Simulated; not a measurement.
Species: Fr74+. Configuration: [Ne] 3s2 3p1.

Calculated with a radial shooting solver on a logarithmic mesh with Libxc functionals: scalar-relativistic Kohn-Sham, exchange-only LDA, spin-polarised, spherical densities, point nucleus; open shells are filled with parallel spins first (spin-orbit coupling, left out, can overturn this in heavy ions).

Energy parts (hartree):
part                   energy
total             -17024.8533
kinetic            20505.3024
electron-nucleus  -38614.3688
Hartree             1255.2849
exchange            -171.0718

Orbitals (lengths in bohr, moments of r in powers of bohr; <r^-3> diverges for s and p1/2; r(90%) holds 90 % of the orbital's charge):
| orbital | occ. | eigenvalue (hartree) | r(90%) | <r> | <r^-3> |
|---|---|---|---|---|---|
| 1s up | 1 | -3979.293 | 0.0272 | 0.01479 | - |
| 1s down | 1 | -3979.096 | 0.0272 | 0.01479 | - |
| 2s up | 1 | -924.3197 | 0.0957 | 0.06151 | - |
| 2s down | 1 | -924.1406 | 0.0956 | 0.06150 | - |
| 2p up | 3 | -820.3268 | 0.0918 | 0.05634 | 38640 |
| 2p down | 3 | -820.1105 | 0.0918 | 0.05633 | 38640 |
| 3s up | 1 | -376.4283 | 0.217 | 0.1487 | - |
| 3s down | 1 | -375.7458 | 0.217 | 0.1487 | - |
| 3p up | 1 | -346.2564 | 0.220 | 0.1484 | 11150 |
| 3p down | 0 | -345.5792 | 0.220 | 0.1485 | 11150 |

The highest occupied level is 3p up at -9422.1 eV. Summed over all electrons, <r^2> = 0.1088 bohr^2, which gives a Langevin (diamagnetic) susceptibility term of -0.0862 x 10^-6 cm^3/mol. For comparison, the ionisation energy in NIST's Atomic Spectra Database is 10070 eV (theoretical). In exact Kohn-Sham theory the highest level is minus the ionisation energy, but local and semilocal functionals leave it too shallow, through self-interaction and a potential that decays too fast; potentials with the right tail come closer. The density falls to 0.001 e/bohr^3 at r = 0.45 bohr. Spin moment in Bohr magnetons: 1.

Cost: the calculation behind this took 0.11 s of wall time on one thread (processor not recorded).
